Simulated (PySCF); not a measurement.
ZnMe(N(SiH3)2), CH9NSi2Zn (singlet state).
SMILES: `[CH3][Zn][N]([SiH3])[SiH3]`

Computed, not measured: PBE0-D3(BJ)/def2-SVP geometry optimisation, gas phase (PySCF).

Take the most abundant isotopes and a rigid rotor. 

Problem. Give the principal moments of inertia and the rotational constants in GHz.

Solution. Ia = 165.75, Ib = 399.85, Ic = 550.66 u·Å²; 505379 MHz·u·Å²/I gives 3049, 1264 and 917.8 MHz, that is A = 3.0490, B = 1.2639, C = 0.9178 GHz.

Problem. What kind of rotor is it?

Solution. An asymmetric top. Ray's parameter κ = (2B − A − C)/(A − C) = -0.675; −1 is the prolate and +1 the oblate limit.

Problem. What does the inertial defect say?

Solution. Not planar: Δ = Ic − Ia − Ib = -14.94 u·Å². For a rigid frame Δ = −2 Σ m c², so Σ m c² = 7.47 u·Å² lies off the ab plane: 7.46 from hydrogen and 0.01 from heavier atoms. The atom farthest from that plane is 1.23 Å away.

Problem. Give the coordinates in the principal-axis frame, origin at the centre of mass.

Solution. The sense of each axis is arbitrary; atoms in the order of the calculation.
```
atom  mass (u)   a (Å)   b (Å)   c (Å)
 Zn1    63.929   1.049   0.002   0.004
  C2    12.000   2.977  -0.002  -0.011
  H3     1.008   3.380   0.109   1.008
  H4     1.008   3.367   0.826  -0.623
  H5     1.008   3.364  -0.945  -0.429
  N6    14.003  -0.801   0.000   0.012
 Si7    27.977  -1.621   1.528  -0.004
 Si8    27.977  -1.617  -1.531  -0.004
  H9     1.008  -2.473   1.722  -1.222
 H10     1.008  -0.585   2.616   0.008
 H11     1.008  -2.506   1.725   1.190
 H12     1.008  -2.511  -1.724   1.185
 H13     1.008  -0.580  -2.616   0.019
 H14     1.008  -2.461  -1.732  -1.226
```

Problem. Where do the levels up to J = 5 lie, in cm⁻¹?

Solution. Above 0(0,0):
J = 1: 1(0,1) 0.0728, 1(1,1) 0.1323, 1(1,0) 0.1439
J = 2: 2(0,2) 0.2168, 2(1,2) 0.2663, 2(1,1) 0.3010, 2(2,1) 0.4796, 2(2,0) 0.4811
J = 3: 3(0,3) 0.4292, 3(1,3) 0.4664, 3(1,2) 0.5356, 3(2,2) 0.6979, 3(2,1) 0.7054, 3(3,1) 1.0254, 3(3,0) 1.0255
J = 4: 4(0,4) 0.7064, 4(1,4) 0.7317, 4(1,3) 0.8463, 4(2,3) 0.9878, 4(2,2) 1.0091, 4(3,2) 1.3192, 4(3,1) 1.3201, 4(4,1) 1.7740, 4(4,0) 1.7740
J = 5: 5(0,5) 1.0456, 5(1,5) 1.0612, 5(1,4) 1.2310, 5(2,4) 1.3483, 5(2,3) 1.3943, 5(3,3) 1.6871, 5(3,2) 1.6905, 5(4,2) 2.1412, 5(4,1) 2.1413, 5(5,1) 2.7260, 5(5,0) 2.7260
Those of J = 1 are B + C, A + C and A + B.

Problem. Which lines would a microwave search look for?

Solution. The dipole components are |μa| = 1.80 D, |μb| = 0.00 D, |μc| = 0.00 D. Intensities carry the squares of the components, which stand as 1.00 : 0.00 : 0.00 (a : b : c). Some lines, for components of 0.1 D or more:

```csv
type,branch,"J(Ka,Kc)",MHz,lower level (cm⁻¹)
a,Q,"1(1,0) ← 1(1,1)",346,0.132
a,Q,"4(2,2) ← 4(2,3)",638,0.988
a,Q,"2(1,1) ← 2(1,2)",1038,0.266
a,R,"1(0,1) ← 0(0,0)",2182,0.000
a,Q,"4(1,3) ← 4(1,4)",3435,0.732
a,R,"2(1,2) ← 1(1,1)",4017,0.132
a,R,"2(0,2) ← 1(0,1)",4318,0.073
a,R,"2(1,1) ← 1(1,0)",4710,0.144
a,R,"3(1,3) ← 2(1,2)",5999,0.266
a,R,"3(0,3) ← 2(0,2)",6368,0.217
a,R,"3(2,2) ← 2(2,1)",6545,0.480
a,R,"3(2,1) ← 2(2,0)",6723,0.481
a,R,"3(1,2) ← 2(1,1)",7034,0.301
a,R,"4(1,4) ← 3(1,3)",7953,0.466
a,R,"4(0,4) ← 3(0,3)",8311,0.429
a,R,"4(2,3) ← 3(2,2)",8691,0.698
a,R,"4(3,1) ← 3(3,0)",8830,1.026
a,R,"4(2,2) ← 3(2,1)",9106,0.705
a,R,"4(1,3) ← 3(1,2)",9316,0.536
a,R,"5(1,5) ← 4(1,4)",9879,0.732
a,R,"5(2,4) ← 4(2,3)",10807,0.988
a,R,"5(4,2) ← 4(4,1)",11010,1.774
a,R,"5(4,1) ← 4(4,0)",11012,1.774
a,R,"5(3,3) ← 4(3,2)",11029,1.319
a,R,"5(3,2) ← 4(3,1)",11106,1.320
a,R,"5(1,4) ← 4(1,3)",11533,0.846
a,R,"5(2,3) ← 4(2,2)",11547,1.009
```

Not checked by PBE0-D3(BJ)/def2-SVP frequencies. Constants of a rigid frame at the computed geometry: no zero-point averaging, no centrifugal distortion. A rigid rotor knows nothing of internal rotation, which can split or shift real lines. Quadrupole hyperfine structure (14N) is left out.

Run time: the PBE0-D3(BJ)/def2-SVP geometry optimisation behind this (14 atoms in its input) took 1.7 min on one thread of Arm Neoverse V1, with a peak memory of 0.54 GiB. The host was shared, so the time is rough.
